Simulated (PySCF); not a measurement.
C₂H₈AlNO, SMILES C[CH2][Al]([NH2])[OH]. Atoms are numbered in the order given.

```xyz
13

Al    -0.0886     0.0374     0.5327
C      0.1827    -0.9669    -1.1208
C      0.3679    -0.1125    -2.3765
H     -0.6967    -1.6270    -1.2445
H      1.0358    -1.6569    -0.9899
H      1.2744     0.5116    -2.3156
H     -0.4781     0.5763    -2.5262
H      0.4595    -0.7242    -3.2898
O     -0.9541     1.5070     0.4221
H     -1.1723     2.1115     1.1311
N      0.5168    -0.5393     2.0996
H      0.3914    -0.0897     2.9991
H      1.0495    -1.3934     2.2204
```

The structure is a stationary point at PBE0-D3(BJ)/def2-SVP. The structure was generated by enumeration; whether it is a known compound was not checked. One conformer was computed; it need not be the lowest.

These are PBE/def2-TZVP run with PySCF values and carry that method's errors.

ESP charges are fitted to the potential on shells at 1.4 to 2.0 van der Waals radii. Atomic charges (e):

```
atom  Löwdin  Mulliken    IAO  ESP fit  meta-Löwdin
----  ------  --------  -----  -------  -----------
Al1    -0.04      0.54   1.13     1.00         0.96
C2     -0.41     -0.37  -0.63    -0.08        -0.50
C3     -0.34     -0.36  -0.41    -0.21        -0.33
H4      0.15      0.11   0.15    -0.01         0.12
H5      0.15      0.12   0.15     0.00         0.12
H6      0.12      0.11   0.14     0.04         0.11
H7      0.13      0.13   0.14     0.07         0.12
H8      0.11      0.11   0.14     0.05         0.11
O9     -0.11     -0.52  -0.81    -0.85        -0.76
H10     0.17      0.29   0.36     0.44         0.34
N11    -0.26     -0.60  -0.88    -1.33        -0.74
H12     0.16      0.22   0.26     0.45         0.23
H13     0.16      0.22   0.27     0.42         0.23
```
